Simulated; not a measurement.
Cu, configuration [Ar] 3d10 4s1. Method: scalar-relativistic Kohn-Sham, PW91, spin-polarised, spherical densities, finite nucleus; open shells are filled with parallel spins first; Fermi nuclear charge, rms radius 3.8823 fm; computed with a radial shooting solver on a logarithmic mesh with Libxc functionals.

Local quantities along the radius. ELF = 1/(1 + alpha^2) is the electron localisation function; alpha = (tau - tau_W)/tau_unif compares the Pauli kinetic energy density with that of the uniform gas (summed over spins); -r V(r) is the screened charge that the Kohn-Sham potential of spin up presents (atomic units); r v_xc is r times the local exchange-correlation potential of spin up (hartree bohr); s = |grad rho|/(2 (3 pi^2)^(1/3) rho^(4/3)) is the reduced gradient. tau is taken from the large components.

r (bohr)    ELF    alpha  -r V(r)    r v_xc       s
0.001976  1.000  0.01721    28.82  -0.09148  0.5085
0.002615  1.000  0.01752    28.75   -0.1055  0.4813
0.003432  1.000  0.01826    28.65   -0.1235  0.4640
0.004541  1.000  0.01959    28.53   -0.1474  0.4543
0.00596   1.000  0.02168    28.36   -0.1766  0.4522
0.007886  0.999  0.02510    28.14   -0.2136  0.4575
0.01035   0.999  0.03047    27.87   -0.2567  0.4706
0.0137    0.998  0.03981    27.49   -0.3080  0.4938
0.01798   0.997  0.05618    27.03   -0.3627  0.5282
0.02379   0.992  0.08949    26.42   -0.4202  0.5794
0.03122   0.975   0.1605    25.68   -0.4709  0.6471
0.04131   0.897   0.3384    24.74   -0.5103  0.7287
0.05422   0.636   0.7569    23.64   -0.5324  0.7744
0.07174   0.326    1.439    22.27   -0.5458  0.6595
0.09417   0.322    1.452    20.73   -0.5900  0.3961
0.1246    0.595   0.8258    18.98   -0.7300  0.2938
0.1635    0.791   0.5133    17.05   -0.8462  0.3935
0.2164    0.770   0.5466    14.88   -0.8750  0.5870
0.284     0.410    1.200    12.65   -0.8167  0.7282
0.3758    0.209    1.947    10.25   -0.7692  0.4049
0.4933    0.539   0.9255    8.047   -0.9799  0.2161
0.6527    0.762   0.5586    5.827    -1.120  0.3742
0.8567    0.725   0.6156    3.993    -1.099  0.5880
1.134     0.502   0.9958    2.631   -0.9740  0.8340
1.488     0.252    1.723    1.770   -0.8413   1.028
1.969     0.174    2.181    1.241   -0.7643   1.121
2.584     0.216    1.908   0.9407   -0.7248   1.290
3.419     0.277    1.615   0.7022   -0.6264   1.800
4.488     0.248    1.740   0.4844   -0.4642   2.917
5.938     0.134    2.538   0.4131   -0.4098   5.467
7.794     0.035    5.279   0.3924   -0.3921   13.07
10.31     0.002    25.41  0.01839  -0.01838   43.72

On this mesh the ELF has minima near r = 0.082, 0.38, 2.0 bohr, which separate the shells, and maxima near 0.19 (0.81), 0.75 (0.77), 3.9 (0.28).

Self-consistent cycle (total energy in hartree, residual of the potential): 1: -1653.339768, 3e+00; 2: -1654.817112, 2e+00; 3: -1655.204741, 7e-01; 4: -1655.076472, 8e-01; 5: -1654.966053, 9e-01; 6: -1655.258090, 1e-02; 7: -1655.252520, 1e-01; 8: -1655.258212, 2e-02; 9: -1655.258309, 1e-02; 10: -1655.258327, 1e-02; 11: -1655.258283, 2e-02; 12: -1655.258357, 2e-03; 13: -1655.258358, 9e-05; 14: -1655.258358, 3e-05; 15: -1655.258358, 2e-05; 16: -1655.258358, 2e-05; 17: -1655.258358, 5e-06; 18: -1655.258358, 3e-06; 19: -1655.258358, 3e-07; 20: -1655.258358, 1e-07; 21: -1655.258358, 6e-08; 22: -1655.258358, 3e-08; 23: -1655.258358, 1e-08; 24: -1655.258358, 4e-09.

The calculation behind this took 0.33 s of wall time on one thread (processor not recorded).
